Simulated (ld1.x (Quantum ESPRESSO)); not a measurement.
# Transferability test, PAW potential for nitrogen

N, PAW, made with ld1.x (Quantum ESPRESSO) 7.5 (PBE, scalar-relativistic). Core [He], reference 2s2 2p2 (charge +1). Waves: 2s (bound): rcut 0.75, rcutus 0.95 bohr; 2s channel at 1.2 Ry: rcut 0.75, rcutus 0.95 bohr; 2p (bound): rcut 1.60, rcutus 1.80 bohr; 2p channel at 3.65 Ry: rcut 1.60, rcutus 1.80 bohr; 3d channel at -0.1 Ry: rcut 1.10, rcutus 1.50 bohr; 3d channel at 2.35 Ry: rcut 1.10, rcutus 1.50 bohr. Local part: all-electron potential smoothed inside 0.70 bohr (lloc = -2). Core correction: a·sin(br)/r model core inside 0.75 bohr. Augmentation charge: PSQ, inside the norm-conserving radii.

Energies are relative to the spin-unpolarised reference configuration 2s2 2p2; without spin polarisation the order of configurations can differ from experiment.

Its overlap operator is not positive definite in a basis up to 400 Ry (lowest eigenvalue d -2.30), so the file is unfit for use: the generalised eigenproblem breaks down once the basis is large enough, and its test numbers describe a broken file.

| valence configuration | charge | ΔE all-electron (eV) | error AE − PS (meV) |
| --- | --- | --- | --- |
| 2s2 2p3 | 0 | -13.591 | +6.0 |
| 2s2 2p1 | +2 | 28.854 | +0.7 |
| 2s2 2p0 | +3 | 75.936 | -4.6 |
| 2s1 2p3 | +1 | 11.781 | -0.8 |
| 2s2 2p3.3 | -0.3 | -15.210 | +9.6 |
| 2s1 2p0 | +4 | 153.755 | -24 |
| 2s2 2p2.5 | +0.5 | -8.498 | +1.6 |

Levels in the configuration 2s1 2p0:

```
level  all-electron (eV)  pseudo (eV)
   2s            -87.573      -87.604
```

The ghost test of this file was not conclusive.

The run behind this took 1.9 s on one thread (processor not recorded).
